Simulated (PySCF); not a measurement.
Stepwise substitution at one centre (C OCH3-SiH3). Gas-phase values, no solvent. One relaxed conformer stands for each flexible species; it need not be the lowest. Strings in code marks are SMILES.

All values below come from PySCF 2.14.0 with PBE-D3(BJ)/def2-TZVP // PBE0-D4/def2-SVP. Excitations are Tamm–Dancoff values on a coarser integration grid. The basis has no diffuse functions, so Rydberg states are missing or too high.

| species | LUMO (eV) | S1–T1 gap (TDA) (eV) | S1 oscillator strength |
|---|---|---|---|
| 0 of 4 OCH3 replaced by SiH3 (`O(C)C(OC)(OC)OC`) | – | 0.08 | 0.002 |
| 1 of 4 OCH3 replaced by SiH3 (`COC(OC)(OC)[SiH3]`) | – | (withheld) | 0.051 |
| 2 of 4 OCH3 replaced by SiH3 | (withheld) | 0.42 | 0.072 |
| 3 of 4 OCH3 replaced by SiH3 (`COC([SiH3])([SiH3])[SiH3]` (C–O–C–Si torsion 64°)) | -0.88 | 0.29 | (withheld) |
| 4 of 4 OCH3 replaced by SiH3 (`C([SiH3])([SiH3])([SiH3])[SiH3]`) | -1.16 | – | 0.019 |

Task: What belongs in the gaps?

Result: 
- 1 of 4 OCH3 replaced by SiH3 (`COC(OC)(OC)[SiH3]`), S1–T1 gap (TDA) (eV): 0.43
- 2 of 4 OCH3 replaced by SiH3, LUMO (eV): -0.46
- 3 of 4 OCH3 replaced by SiH3 (`COC([SiH3])([SiH3])[SiH3]` (C–O–C–Si torsion 64°)), S1 oscillator strength: 0.036
